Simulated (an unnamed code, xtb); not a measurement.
## C3H8LiSi+: which of two structures lies lower

Structure a: a singlet given by its coordinates. Structure b: a singlet given by its coordinates. Both are isolated ions in the gas phase, relaxed with PBE-D3(BJ)/def2-SVP.

a (Å):

```xyz
13

C     0.6477   -1.0909   -2.2426
C    -0.4573   -0.3209   -2.0442
C    -0.9255    0.2128   -0.7300
Li   -0.6788   -2.8050   -1.5639
Si   -2.3892   -0.8311   -0.0758
H     1.3711   -1.2757   -1.4241
H     0.9468   -1.4019   -3.2582
H    -1.0880   -0.0812   -2.9226
H    -0.1208    0.2030    0.0351
H    -1.2895    1.2574   -0.8340
H    -1.9054   -2.2862   -0.2346
H    -3.5946   -0.7217   -0.9557
H    -2.6682   -0.6356    1.3783
```

Close contacts (Å): C1–C2 1.36, C1–Li4 2.27, C2–C3 1.49, C2–Li4 2.54, C3–Si5 1.91, Li4–Si5 3.01, C1–H6 1.11, C1–H7 1.10, C2–H8 1.11, C3–H9 1.11, C3–H10 1.11, Li4–H11 1.88, Si5–H11 1.54, Si5–H12 1.50, Si5–H13 1.49.

b (Å):

```yaml
atoms:
  - { symbol: C, position_ang: [0.3173, 1.5745, -1.0074] }
  - { symbol: C, position_ang: [1.3829, 0.7243, -1.1191] }
  - { symbol: C, position_ang: [1.4096, -0.7355, -0.8052] }
  - { symbol: Li, position_ang: [-0.6327, 0.6880, -2.8244] }
  - { symbol: Si, position_ang: [-1.4072, 1.1438, -0.3337] }
  - { symbol: H, position_ang: [0.5136, 2.6445, -1.2167] }
  - { symbol: H, position_ang: [2.3504, 1.1531, -1.4465] }
  - { symbol: H, position_ang: [1.8578, -1.3246, -1.6338] }
  - { symbol: H, position_ang: [0.4221, -1.1616, -0.5356] }
  - { symbol: H, position_ang: [2.0907, -0.9047, 0.0587] }
  - { symbol: H, position_ang: [-1.4146, 0.0889, 0.7234] }
  - { symbol: H, position_ang: [-2.1662, 2.3845, -0.0035] }
  - { symbol: H, position_ang: [-2.1057, 0.5201, -1.5632] }
```

Close contacts (Å): C1–C2 1.37, C1–Li4 2.23, C1–Si5 1.90, C2–C3 1.49, C2–Li4 2.64, Li4–Si5 2.65, C1–H6 1.11, C2–H7 1.11, C3–H8 1.11, C3–H9 1.11, C3–H10 1.11, Li4–H13 1.95, Si5–H11 1.49, Si5–H12 1.49, Si5–H13 1.55.

Task: Estimate which is lower in electronic energy at CCSD(T)/def2-SVP + ΔMP2/def2-TZVPP, and by roughly how much.

Result: The CCSD(T)/def2-SVP + ΔMP2/def2-TZVPP calculation puts structure a lower, by 0.121 eV.

Level by level:

| level | geometry | E(b) − E(a) (eV) | departure from the last row (eV) | job, with rough time for the two |
| --- | --- | --- | --- | --- |
| PBE-D3(BJ)/def2-SVP | PBE-D3(BJ)/def2-SVP | +0.071 | −0.050 | optimisation, 74 s |
| HF/def2-SVP | PBE-D3(BJ)/def2-SVP | +0.080 | −0.040 | part of the CCSD(T) run |
| MP2/def2-SVP | PBE-D3(BJ)/def2-SVP | +0.118 | −0.003 | part of the CCSD(T) run |
| CCSD(T)/def2-SVP | PBE-D3(BJ)/def2-SVP | +0.111 | −0.010 | single point |
| CCSD(T)/def2-SVP + ΔMP2/def2-TZVPP | PBE-D3(BJ)/def2-SVP | +0.121 |  | single point, 50 s |

None of the levels shown reverses the order. The largest departure from CCSD(T)/def2-SVP + ΔMP2/def2-TZVPP is that of PBE-D3(BJ)/def2-SVP, 0.050 eV. Levels run at GFN2-xTB geometries aren't shown. The last row adds to CCSD(T) the change of the MP2 difference between the two basis sets, here +0.010 eV.

With harmonic frequencies from PBE-D3(BJ)/def2-SVP (ideal gas, rigid rotor, one conformer each, 298.15 K, 1 atm): on the last row, ΔE + ΔZPE = +0.118 eV. A mode under 50 cm⁻¹ makes harmonic enthalpies and free energies unreliable, so none is given.

The correlated steps freeze 8 core orbitals; the last core shell of Li is correlated, in a basis made for valence electrons. Programs: unnamed code; the last row on 2 threads of Arm Neoverse N1 on a shared host.

Cost: 11 timed runs behind this (inputs of 13 atoms), on 2 threads of Arm Neoverse N1. The machines were shared with other jobs. The unnamed code was a development build.
